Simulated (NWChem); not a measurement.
|  | SMILES | formula | geometry optimised at |
|---|---|---|---|
| A | [Si@H]1(C=NC1)O | C2H5NOSi | B3LYP/6-31G* (spherical d) |
| B | [SiH2]1CO[SiH2]1 | CH6OSi2 | B3LYP/6-31G* (spherical d) |
| C | [SiH3]C([SiH3])=O | CH6OSi2 | B3LYP/6-31G* (spherical d) |
| D | O=C[SiH2][SiH3] | CH6OSi2 | B3LYP/6-31G* (spherical d) |

**Question.** Rank by dipole moment, lowest first, as NWChem gives it at Hartree-Fock/def2-SVP. Flexible species stand in one conformer each, which need not be the lowest.

**Answer.** A (1.68 D), B (1.93 D), C (2.35 D), D (2.64 D)
